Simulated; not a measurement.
Gas-phase electronic energies from the program, PBE0-D4/def2-TZVP geometries. CCSD(T)/CBS is the MP2 limit (def2-TZVPP, def2-QZVPP) plus CCSD(T) − MP2 in def2-TZVPP, frozen cores. For Ga outer-core shells are correlated without core-valence functions, which leaves a few kJ/mol of doubt a bond. Scalar relativity is left out up to krypton. One conformer a species, not always the lowest.

`[BH2][Ga]([OH])[F]` + `CNCN` → `BN(C)CN` + `[OH][GaH][F]`  (cleavage of the B–Ga bond)

```csv
level,ΔE (kJ/mol)
HF/def2-TZVPP,-142.6
MP2/def2-TZVPP,-166.1
CCSD/def2-TZVPP,-155.6
HF/def2-QZVPP,-144.2
```

(1) What does CCSD(T)/CBS give? (An estimate is asked.)

Largest T1 diagnostic among the species: 0.015.

## Answers

(1) Computed: -155.5 kJ/mol. The listed levels differ from it by 12.9, -10.6, -0.1, 11.3 kJ/mol.

In def2-TZVPP, CCSD(T) changes the Hartree–Fock value by −17.4 kJ/mol (the triples alone add −4.5 kJ/mol) and MP2 changes it by −23.4 kJ/mol. The D4 term adds −4.1 kJ/mol with B3LYP and −2.2 kJ/mol with PBE0; it sums over pairs of atoms, weighted by their polarisabilities, and B3LYP, whose exchange is more repulsive, gets the larger term.

B3LYP here is the variant with VWN-RPA as its local correlation; programs differ in this.

CCSD(T)/CBS has its own doubt, a few kJ/mol and more with outer-core shells, so smaller differences from it don't rank the levels.

Wall times of runs on species here (5 to 14 atoms): PBE0-D4/def2-TZVPP single point (4 runs), 1.2 to 3.7 s each on 2 to 4 threads; PBE0-D4/def2-TZVP vibrational analysis (3 runs), 46 s to 2.9 min each on 2 threads. They ran on AMD EPYC 9R45 or Arm Neoverse V1 (where recorded). Some hosts were shared with other jobs. The program was a development build.
